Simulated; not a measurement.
CH$_{8}$N$_{2}$SSi, SMILES `NC(S)N[SiH3]`. Total charge 0; spin multiplicity 1.

```xyz
13

N     1.872   -0.716    0.044
C     0.568   -0.288    0.482
S    -0.253   -1.710    1.333
N    -0.120    0.267   -0.633
Si   -1.533    1.251   -0.490
H     2.382   -1.157    0.798
H     2.398    0.078   -0.303
H     0.574    0.469    1.282
H    -0.087   -2.566    0.311
H    -0.016   -0.315   -1.454
H    -1.239    2.306    0.515
H    -2.766    0.536   -0.058
H    -1.778    1.846   -1.828
```

(1) What are the harmonic wavenumbers in cm⁻¹ at PBE0-D4/def2-TZVP (finite differences of forces, unscaled)? (Estimate.)

(2) Is this a minimum?

(3) Give the ideal-gas thermochemistry at 298.15 K and 1 bar (rigid rotor, harmonic oscillator; point group C1, symmetry number 1).

Answers

(1) The program gave: 59, 115, 174, 236, 319, 368, 394, 458, 534, 619, 691, 699, 820, 840, 916, 942, 960, 974, 1092, 1146, 1257, 1301, 1339, 1439, 1627, 2205, 2225, 2237, 2702, 2981, 3522, 3583, 3626.

(2) Yes, all 33 modes are real.

(3) Zero-point energy 253.6 kJ/mol; H(298) − E = 276.5 kJ/mol; entropy 361.5 J/(mol·K), of which translation 167.3, rotation 115.8, vibration 78.4; G(298) − E = 168.7 kJ/mol. Modes under 100 cm⁻¹ are hindered rotations or soft bends, so the harmonic entropy is rough.

Wall times of runs on this molecule (13 atoms): PBE0-D4/def2-TZVP relaxation, 52 s; PBE0-D4/def2-TZVP vibrational analysis, 4.2 min. They ran on 4 threads of Arm Neoverse V1. The hosts were shared, and the program was a development build.
